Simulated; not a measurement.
Results of a calculation; reference values are marked as such.
Species: Th13+. Configuration: [Xe] 4f14 5d9.

Code: a radial shooting solver on a logarithmic mesh with Libxc functionals. Model: scalar-relativistic Kohn-Sham, PBEsol, spin-unpolarised, spherical densities, point nucleus.

Energy parts (eV):
part                       energy
total                  -718254.95
kinetic                 838319.50
electron-nucleus      -1797089.01
Hartree                 252486.91
exchange-correlation    -11972.35

Orbitals (lengths in bohr, moments of r in powers of bohr; r(90%) holds 90 % of the orbital's charge):
orbital,occ.,eigenvalue (eV),<r>,r(90%),<1/r>,<r^4>
1s,2,-110232.7,0.01409,0.0260,118.3,2.194e-07
2s,2,-20605.92,0.05919,0.0924,27.84,0.00003039
2p,6,-17270.39,0.05487,0.0897,23.48,0.00002715
3s,2,-5314.435,0.1527,0.224,10.28,0.001075
3p,6,-4383.617,0.1565,0.234,9.044,0.001264
3d,10,-3550.939,0.1422,0.220,8.414,0.0009737
4s,2,-1484.242,0.3315,0.474,4.477,0.02198
4p,6,-1179.776,0.3562,0.514,3.957,0.03027
4d,10,-864.8871,0.3701,0.548,3.575,0.03830
4f,14,-527.7785,0.3688,0.573,3.230,0.04568
5s,2,-476.3111,0.6902,0.972,2.019,0.3934
5p,6,-381.5676,0.7704,1.09,1.759,0.6200
5d,9,-278.1322,0.8841,1.27,1.491,1.120

The highest occupied level is 5d at -278.13 eV. Summed over all electrons, <r^2> = 18.38 bohr^2, which gives a Langevin (diamagnetic) susceptibility term of -14.6 x 10^-6 cm^3/mol. The density falls to 0.001 e/bohr^3 at r = 2.09 bohr.

The run behind this took 0.21 s of wall time on one thread (processor not recorded).
